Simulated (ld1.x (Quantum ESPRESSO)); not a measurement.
## nitrogen: excitation energies, all-electron against ultrasoft

* Element: N (Z = 7)
* Generator: ld1.x (Quantum ESPRESSO) 7.5
* Type: ultrasoft
* Functional: PW91
* Relativity: scalar-relativistic
* Frozen core: [He]
* Valence charge: 5
* Reference configuration: 2s1 2p4
* Partial waves: 2s (bound): rcut 1.00, rcutus 1.25 bohr; 2s channel at 0.1 Ry: rcut 1.00, rcutus 1.25 bohr; 2p (bound): rcut 2.10, rcutus 2.55 bohr; 2p channel at 0.08 Ry: rcut 2.10, rcutus 2.55 bohr
* Local potential: all-electron potential smoothed inside 1.00 bohr (lloc = -1)
* Core correction: a·sin(br)/r model core inside 0.60 bohr
* Augmentation charge: PSQ, radius 0.90 bohr

Energies are relative to the spin-unpolarised reference configuration 2s1 2p4; without spin polarisation the order of configurations can differ from experiment.

Its overlap operator is not positive definite in a basis up to 400 Ry (lowest eigenvalue p -0.50), so the file is unfit for use: the generalised eigenproblem breaks down once the basis is large enough, and its test numbers describe a broken file.

```csv
valence configuration,charge,ΔE all-electron (eV),error AE − PS (meV)
2s2 2p3,0,-11.483,+1.0
2s2 2p2,+1,2.189,-3.6
2s2 2p1,+2,31.143,-73
2s2 2p0,+3,78.332,-25
2s1 2p0,+4,156.232,+99
2s0 2p5,0,11.509,+1.2
2s2 2p2.5,+0.5,-6.352,+2.0
```

ld1.x printed “convergence not achieved” for 1 of the counted tests; its residual had stalled under 1e-8, short of the target of 1e-14.

The ghost test of this file was not conclusive.

Timing: the run behind this needed 4 s on one thread (processor not recorded).
